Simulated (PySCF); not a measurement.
A survey of ¹⁵N NMR shifts

PySCF calculation with GFN2-xTB structure and shielding tensors at PBE0/pcSseg-1 (GIAO); non-relativistic Hamiltonian, in vacuum, one computed conformer, averaged over atoms made equivalent by symmetry, fast rotation or ring inversion.

Shieldings were converted by a linear fit to measured shifts: ¹⁵N: δ = -148.07 − 0.921σ (rms 6.3 ppm, 71 shifts vs CH3NO2, solution or neat liquid). Occasional misses reach two or three times the rms, and more in compound classes unlike the fitted ones.

(1) Give the ¹⁵N shifts of `C#Cc1nnc(C(F)(F)F)s1`, `CCc1nccn1[SiH3]`, `Nc1ccco1`.

(2) Order these by ¹⁵N shift, lowest first.
A. NCc1cc2occc2s1
B. CC[P@@](C)(=O)N([SiH3])[SiH3]
C. Cc1cocn1

Results:

(1) 
```tsv
compound	environment	δ (ppm)
[CH:1]#[C:2][c:3]1[n:4][n:5][c:6]([C:7]([F:8])([F:9])[F:10])[s:11]1	N4: pyridine-type nitrogen of an azole	-10.9
[CH:1]#[C:2][c:3]1[n:4][n:5][c:6]([C:7]([F:8])([F:9])[F:10])[s:11]1	N5: pyridine-type nitrogen of an azole	-12.6
[CH3:1][CH2:2][c:3]1[n:4][cH:5][cH:6][n:7]1[SiH3:8]	N4: pyridine-type nitrogen of an azole	-109.8
[CH3:1][CH2:2][c:3]1[n:4][cH:5][cH:6][n:7]1[SiH3:8]	N7: pyrrole-type ring nitrogen	-241.0
Nc1ccco1	aniline-type nitrogen	-334.4
```

(2) B (-364.8 ppm, nitrogen bonded to P, 2 Si), A (-334.8 ppm, amine nitrogen), C (-112.7 ppm, pyridine-type nitrogen of an azole).

Time and hardware: 6 timed runs behind this (PBE0/pcSseg-1 NMR shielding; inputs of 11 to 22 atoms) needed 5.4 to 76 s of wall time each (median 33 s), on one thread of Arm Neoverse N1 (where recorded). Some hosts were shared with other jobs, which can slow a run.
